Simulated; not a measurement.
A nudged elastic band was laid between two geometries of C2H4BClO2 (10 atoms, charge 0, multiplicity 1).

Method: RKS PBE-D4/def2-SVP.

```yaml
movable_images: 9
climbing_image: yes
spring: 5.0 eV/Å²
optimiser: quadratic models (default)
start_path: through a guess of the saddle point
force_threshold: 0.05 eV/Å
iteration_limit: 57
end_points: relaxed
```

First end point:

```xyz
10
Properties=species:S:1:pos:R:3
O -1.919 -1.237 1.084
C -0.926 -0.394 0.747
C -0.114 -0.467 -0.342
B 0.981 0.583 -0.583
O 1.165 1.627 0.279
Cl 2.056 0.454 -2.021
H -1.975 -1.939 0.403
H -0.827 0.416 1.491
H -0.256 -1.300 -1.054
H 1.896 2.206 -0.003
```

Last end point:

```xyz
10
Properties=species:S:1:pos:R:3
O -1.044 -1.254 1.510
C -0.633 -0.104 1.057
C -0.485 -0.015 -0.408
B 1.006 0.569 -0.606
O 1.570 1.240 0.414
Cl 1.873 0.354 -2.135
H -1.263 -1.903 0.775
H -1.109 0.839 -0.766
H -0.741 -0.927 -1.008
H 0.910 1.150 1.168
```

(1) What changes between the two ends?

(2) Give the energies along the band, and the barrier.

(3) What is the geometry of the highest image?

The band took 16 iterations and about 9 core-minutes.

## Answers

(1) Bonds broken: C2–H8. Bonds formed: C3–H8.

(2) It converged. The highest image is number 7 of 0 to 10, 2.97 eV above the first end and 0.86 eV above the last; the last end lies 2.11 eV above the first. The profile has 2 maxima (images 2, 7) with wells between them (image 4): this band takes more than one step, which may be the mechanism or a detour left from its start path. Neighbouring images differ by up to 1.3 eV, so the band resolves the path poorly. A vibrational analysis at the climbing image gives one clearly imaginary mode, 1335i cm⁻¹: a first-order saddle point. The orbitals stay closed-shell, which can raise the energy where a bond breaks towards radicals; this wasn't checked here.

| image | path coordinate (Å) | energy (eV) | C2–H8 (Å) | C3–H8 (Å) |
| --- | --- | --- | --- | --- |
| 0 | 0.00 | 0.00 | 1.10 | 2.16 |
| 1 | 0.55 | 0.15 | 1.10 | 2.15 |
| 2 | 1.10 | 0.44 | 1.10 | 2.15 |
| 3 | 1.65 | 0.26 | 1.10 | 2.16 |
| 4 | 2.20 | 0.17 | 1.11 | 2.16 |
| 5 | 2.75 | 0.38 | 1.10 | 2.09 |
| 6 | 3.30 | 1.66 | 1.11 | 1.79 |
| 7 | 3.85 | 2.97 | 1.31 | 1.35 |
| 8 | 4.36 | 2.37 | 1.77 | 1.14 |
| 9 | 4.88 | 2.14 | 2.04 | 1.12 |
| 10 | 5.39 | 2.11 | 2.11 | 1.12 |

(3) 
```xyz
10
Properties=species:S:1:pos:R:3
O -1.508 -1.127 1.405
C -0.612 -0.258 0.947
C -0.149 -0.335 -0.387
B 1.073 0.627 -0.705
O 1.522 1.468 0.249
Cl 1.848 0.601 -2.296
H -1.659 -1.866 0.758
H -0.914 0.671 0.075
H -0.497 -1.121 -1.105
H 0.978 1.290 1.061
```

The run took 4.6 min on 2 threads of AMD EPYC 7R43 64-Core Processor (Zen 3), on a shared host, peak memory 0.16 GiB.
